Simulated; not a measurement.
Consider the ligand exchange at the Al–N bond: `[F][AlH][NH]C[SiH3]` + `O[Si](O)(O)O` → `O[Si](O)(O)[O][AlH][F]` + `NC[SiH3]`.

Gas-phase electronic energies from the program, PBE0-D4/def2-TZVP geometries. CBS: MP2 limit from def2 TZ/QZ plus the TZ coupled-cluster correction, frozen cores. This one scheme is used for every species. Functionals use def2-TZVPP. B3LYP here is the variant with VWN-RPA as its local correlation; programs differ in this. HSE06 is defined as in plane-wave codes. One conformer a species, not always the lowest.

```tsv
level	ΔE (kcal/mol)
PBE0-D4	-14.2
HSE06-D4	-14.1
PBE0	-14.2
B3LYP	-15.3
r2SCANh	-15.0
HF/def2-SVP	-18.1
HF/CBS(def2)	-18.8
CCSD/CBS(def2)	-15.9
```

(1) What does CCSD(T)/CBS give? (Estimate.)

Largest T1 diagnostic among the species: 0.012.

## Answers

(1) The program gave: -15.3 kcal/mol. The listed levels differ from it by 1.1, 1.2, 1.1, 0.0, 0.3, -2.8, -3.5, -0.6 kcal/mol.

From BLYP to BHLYP (50 % exact exchange), in def2-TZVPP and without D4, ΔE moves by −1.8 kcal/mol. In def2-TZVPP, CCSD(T) changes the Hartree–Fock value by +3.1 kcal/mol (the triples alone add +0.5 kcal/mol) and MP2 changes it by +3.2 kcal/mol.

CCSD(T)/CBS has its own doubt, a few kJ/mol and more with outer-core shells, so smaller differences from it don't rank the levels.

Wall-clock times of runs on species here: PBE0-D4/def2-TZVP vibrational analysis (4 runs), 81 s to 4.1 min each. They ran on 2 to 4 threads of various AMD EPYC, Arm Neoverse and Intel Xeon processors (where recorded), plus one NVIDIA H100 GPU for one of the runs. Some shared hosts and GPUs; development build.
